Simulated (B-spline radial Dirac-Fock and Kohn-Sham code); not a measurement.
## Compton profile of Am³⁶⁺

System: americium as Am³⁶⁺, configuration [Kr] 4d10 4f13.

Input of the calculation (task.json; shells as n, l, electrons):

```json
{"items": [{
  "Z": 95,
  "q": 36,
  "cfg": [[1, 0, 2], [2, 0, 2], [2, 1, 6], [3, 0, 2], [3, 1, 6], [3, 2, 10], [4, 0, 2], [4, 1, 6], [4, 2, 10], [4, 3, 13]],
  "A": 243,
  "rrms": 5.9048,
  "do": ["scatter"],
  "s": [0.0, 0.08, 0.1, 0.12, 0.15, 0.18, 0.23, 0.28, 0.35, 0.44, 0.54, 0.68, 0.84, 1.04, 1.3, 1.61, 2.0, 2.49, 3.1, 3.85, 4.78, 5.94, 7.39],
  "pz": [0, 0.1, 0.2, 0.3, 0.4, 0.5, 0.6, 0.8, 1.0, 1.2, 1.4, 1.6, 1.8, 2.0, 2.5, 3.0, 4.0, 5.0, 7.0, 10.0, 15.0, 20.0, 30.0, 40.0, 60.0, 100.0],
  "hv_scatter": [1000, 8047.8, 10000, 30000, 50000, 100000, 200000, 1000000]
}]}
```

Run with: `python xray_run.py task.json out`

These are calculated numbers from a radial finite-basis atomic code; the model is the impulse approximation on configuration-average Dirac-Fock orbitals. pz is in atomic units of momentum; subshell profiles are per electron, for a selection of subshells; open shells are spread over both j values by their weights.

```
 pz   J total   J 2p1/2   J 2p3/2   J 4d5/2   J 4f7/2
  4     2.173    0.0121    0.0147    0.0531    0.0421
  5     2.013    0.0121    0.0146    0.0493    0.0414
  7     1.621    0.0121    0.0146    0.0357    0.0373
 10     1.067    0.0120    0.0144    0.0140    0.0253
 15    0.5507    0.0115    0.0135   0.00276   0.00866
 20    0.3187    0.0106    0.0119   0.00243   0.00249
 30    0.1301   0.00792   0.00769   0.00109  0.000214
 40   0.06317   0.00517   0.00424  0.000303  2.38e-05
 60   0.02099   0.00187   0.00110  2.43e-05    < 1e-6
100  0.005088  0.000278  9.12e-05    < 1e-6    < 1e-6
```

Q: What is the peak value J(0), and which subshell contributes most to it?

A: J(0) = 2.441. The 4d5/2 subshell gives the largest part, 14 %.

Mean momentum ⟨p⟩ by subshell (a.u.): 1s1/2 119, 2s1/2 42.1, 2p1/2 54.5, 2p3/2 42.9, 3s1/2 20.8, 3p1/2 24.7, 3p3/2 21.3, 3d3/2 25.6, 3d5/2 24.6, 4s1/2 11.3, 4p1/2 12.8, 4p3/2 11.4, 4d3/2 12.9, 4d5/2 12.5, 4f5/2 13.9, 4f7/2 13.7.
